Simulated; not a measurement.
Results of a calculation; reference values are marked as such.
Question: Valence configurations of neutral curium (all share [Rn]). Code: a radial shooting solver on a logarithmic mesh with Libxc functionals. Model: Dirac Kohn-Sham, PBEsol, spin-unpolarised, spherical densities, finite nucleus; open shells are shared between the two j in proportion to 2j + 1; Fermi nuclear charge, rms radius 5.8153 fm. Order these by energy: 5f4 6d4 7s2; 5f7 6d3; 5f5 6d3 7s2; 5f6 6d1.5 7s2 7p0.5; 5f7 6d1 7s2; 5f4 6d3 7s2 7p1; 5f6.5 6d1.5 7s2; 5f7 6d1 7p2; 5f6 6d1 7s2 7p1; 5f7 6d1 7s1 7p1.

Answer: From the lowest, in eV above it: 5f7 6d1 7s2 0.000; 5f6.5 6d1.5 7s2 2.645; 5f7 6d1 7s1 7p1 3.495; 5f7 6d3 5.189; 5f6 6d1.5 7s2 7p0.5 6.968; 5f7 6d1 7p2 7.196; 5f6 6d1 7s2 7p1 8.173; 5f5 6d3 7s2 14.995; 5f4 6d4 7s2 27.099; 5f4 6d3 7s2 7p1 30.952. NIST lists [Rn] 5f7 6d1 7s2 as the ground configuration; this level of theory agrees among the configurations tried. The energies are those of spherical spin-averaged densities, not of single terms.

Timing: 10 timed runs behind this needed 0.27 to 0.31 s of wall time each (median 0.29 s), on one thread (processor not recorded).
